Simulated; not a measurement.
Exchange energies: the exact (Fock) value of the Kohn-Sham orbitals and density-functional approximations, as 100 (|E| - |E exact|)/|E exact|, negative where the magnitude is too small. Species: In31+ [Ar]; Sc3+ [Ar]; N3+ [He] 2s2; Co16+ [Ne] 3s1. Method: non-relativistic Kohn-Sham, exchange-only B88, spin-polarised, spherical densities, point nucleus; computed with a radial shooting solver on a logarithmic mesh with Libxc functionals. Every spin shell is full or empty, so the densities are truly spherical. Functionals are evaluated on that one density, not self-consistently.

functional,In31+,Sc3+,N3+,Co16+
exact (hartree),-102.894,-37.2988,-5.12586,-43.0210
LDA,-6.54,-7.35,-12.75,-8.04
B88,+0.17,-0.02,-0.14,-0.16
PBEsol,-2.86,-3.28,-5.24,-3.62
revPBE,-0.08,-0.21,+0.27,-0.30
RPBE,+0.01,-0.09,+0.61,-0.18
PW91,+0.04,-0.13,-0.61,-0.34
WC,-1.14,-1.46,-2.99,-1.75
B86b,+0.15,+0.03,-0.08,-0.13
EV93,+0.58,+0.79,+4.58,+0.98
TPSS,+0.13,+0.13,+0.52,+0.03
revTPSS,-0.65,-0.58,+0.30,-0.69
MS2,-0.14,-0.03,+0.57,-0.11
TASK,-2.68,-2.88,-2.87,-2.72
MVS,-0.15,-0.18,-0.59,-0.37

Timing: 4 timed runs behind this needed 0.07 to 0.12 s of wall time each, on one thread (processor not recorded).
